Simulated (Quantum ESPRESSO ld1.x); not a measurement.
The numbers below are computed, except where a source is named.
Np26+, 67 electrons, occupied as [Kr] 4d10 4f14 5s2 5p5.

Code: ld1.x of Quantum ESPRESSO 7.5. Model: Dirac Kohn-Sham, LDA (Slater exchange, Perdew-Zunger correlation), spin-unpolarised, spherical densities, point nucleus; open shells are shared between the two j in proportion to 2j + 1.

Energy parts (eV):
| part | energy |
|---|---|
| total | -778128 |
| kinetic | 962181 |
| electron-nucleus | -1971150 |
| Hartree | 243010 |
| exchange-correlation | -12169 |

Orbitals (lengths in bohr, moments of r in powers of bohr):
orbital     occ.  eigenvalue (eV)      <r^2>  small-component weight
1s1/2          2          -119534  0.0002537                1.31e-01
2s1/2          2         -22968.5   0.003730                3.09e-02
2p1/2          2         -22180.6   0.002565                3.10e-02
2p3/2          4         -18141.2   0.003728                2.61e-02
3s1/2          2         -6310.83    0.02412                1.06e-02
3p1/2          2         -5953.68    0.02164                1.06e-02
3p3/2          4         -5018.24    0.02773                9.14e-03
3d3/2          4         -4456.50    0.02075                9.04e-03
3d5/2          6         -4267.51    0.02236                8.68e-03
4s1/2          2         -2093.45     0.1106                3.92e-03
4p1/2          2         -1931.94     0.1100                3.82e-03
4p3/2          4         -1682.97     0.1364                3.27e-03
4d3/2          4         -1426.65     0.1342                3.07e-03
4d5/2          6         -1380.52     0.1423                2.94e-03
4f5/2          6         -1043.36     0.1314                2.61e-03
4f7/2          8         -1030.94     0.1351                2.56e-03
5s1/2          2         -922.204     0.4227                1.47e-03
5p1/2    1.66667         -854.687     0.4445                1.39e-03
5p3/2    3.33333         -781.381     0.5265                1.24e-03

The highest occupied level is 5p3/2 at -781.38 eV. The density falls to 0.001 e/bohr^3 at r = 1.51 bohr. Summed over all electrons, <r^2> = 8.035 bohr^2, which gives a Langevin (diamagnetic) susceptibility term of -6.36 x 10^-6 cm^3/mol. For comparison, the ionisation energy in NIST's Atomic Spectra Database is 810 eV (theoretical). In exact Kohn-Sham theory the highest level is minus the ionisation energy; the functional's error, spin-orbit coupling or QED terms that a run lacks, the filling of open shells and the uncertainty of a tabulated value can all part the two.

Beside tabulated values, note that spin-unpolarised runs miss the spin-polarisation part of the exchange energy of open shells.

The run behind this took 0.83 s of wall time on one thread (processor not recorded).
